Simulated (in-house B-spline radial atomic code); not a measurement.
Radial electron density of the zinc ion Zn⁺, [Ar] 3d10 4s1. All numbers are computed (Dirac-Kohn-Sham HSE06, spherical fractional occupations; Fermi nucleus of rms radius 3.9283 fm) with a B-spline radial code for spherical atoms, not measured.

Caution: exact exchange at fractional occupations of open shells leaves self-interaction of up to several eV.

Columns: r (bohr), 4πr²n(r) (electrons per bohr), bar.

```
 0.00223    1.168 #
 0.00273    1.682 ##
 0.00334    2.403 ###
 0.00408    3.397 ####
 0.00499    4.764 #####
  0.0061    6.596 #######
 0.00746    9.005 #########
 0.00912    12.07 #############
  0.0112    15.91 #################
  0.0136    20.14 #####################
  0.0167    25.01 ##########################
  0.0204     29.7 ###############################
   0.025    33.74 ###################################
  0.0305    36.23 ######################################
  0.0373    36.68 ######################################
  0.0457    34.98 #####################################
  0.0558    32.06 ##################################
  0.0683    29.62 ###############################
  0.0835     29.7 ###############################
   0.102    33.11 ###################################
   0.125    38.45 ########################################
   0.153    41.93 ############################################
   0.187    40.06 ##########################################
   0.228    32.81 ##################################
   0.279    24.07 #########################
   0.342    19.43 ####################
   0.418    20.67 ######################
   0.511    23.97 #########################
   0.625    24.23 #########################
   0.764    19.95 #####################
   0.935    13.44 ##############
    1.14    7.837 ########
     1.4    4.115 ####
    1.71    2.195 ##
    2.09    1.211 #
    2.56   0.6566 #
    3.13   0.3224 
    3.82   0.1314 
    4.68  0.03915 
    5.72 0.007979 
    6.99 0.0009932 
    8.55 6.688e-05
```

On this grid the curve has 3 maxima, near 0.0373, 0.153, 0.625 bohr.

The 3d5/2 radial function P(r) = rR(r), positive near the nucleus, with its small component Q(r) (sign convention: Q ≈ (P' + κP/r)/2c):

```
r (bohr)         P           Q
  0.0167  0.001203  -4.156e-05
   0.025  0.003716  -0.0001283
  0.0373   0.01097  -0.0003709
  0.0558   0.03094   -0.001012
  0.0835   0.08116   -0.002535
   0.125    0.1926   -0.005666
   0.187    0.3981    -0.01085
   0.279    0.6875    -0.01695
   0.418    0.9595    -0.02076
   0.625     1.034    -0.01903
   0.935    0.8516    -0.01264
     1.4    0.5437   -0.006278
    2.09    0.2641   -0.002407
    3.13   0.08586  -0.0006434
    4.68   0.01527  -9.901e-05
    6.99  0.001042  -6.166e-06
```

Time and hardware: the calculation behind this took 2.9 s (wall time) on one thread (processor not recorded).
